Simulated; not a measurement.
The gadolinium ion Gd41+, 23 electrons, occupied as [Ar] 3d5. Method: scalar-relativistic Kohn-Sham, SCAN, spin-polarised, spherical densities, finite nucleus; open shells are filled with parallel spins first (spin-orbit coupling, left out, can overturn this in heavy ions); meta-GGA in the generalised Kohn-Sham scheme; Fermi nuclear charge, rms radius 5.1569 fm; computed with a radial shooting solver on a logarithmic mesh with Libxc functionals.

Normalised radial functions P(r) = r R(r), r in bohr:

```
   r/bohr * 3p down (the largest magnitude, 2.31, reaches the edge; | marks zero)
 0.001351                             *
 0.001676                             *
 0.002097                             *
 0.002603                             *
  0.00323                             |*
 0.004009                             |*
 0.005016                             |*
 0.006225                             | *
 0.007726                             | *
 0.009589                             |  *
   0.0119                             |   *
  0.01489                             |     *
  0.01848                             |       *
  0.02293                             |         *
  0.02846                             |           *
  0.03561                             |              *
   0.0442                             |               *
  0.05485                             |               *
  0.06808                             |            *
  0.08517                             |     *
   0.1057                          *  |
   0.1312                *            |
   0.1628       *                     |
   0.2037  *                          |
   0.2528    *                        |
   0.3138           *                 |
   0.3894                   *         |
   0.4872                         *   |
   0.6046                            *|
   0.7504                             *
```

3p down: eigenvalue -3443.2 eV, 1 radial node at r = 0.0996 bohr, <r> = 0.230 bohr, 90 % of the charge inside 0.341 bohr.

Time and hardware: the run behind this needed 0.07 s (wall time) on one thread (processor not recorded).
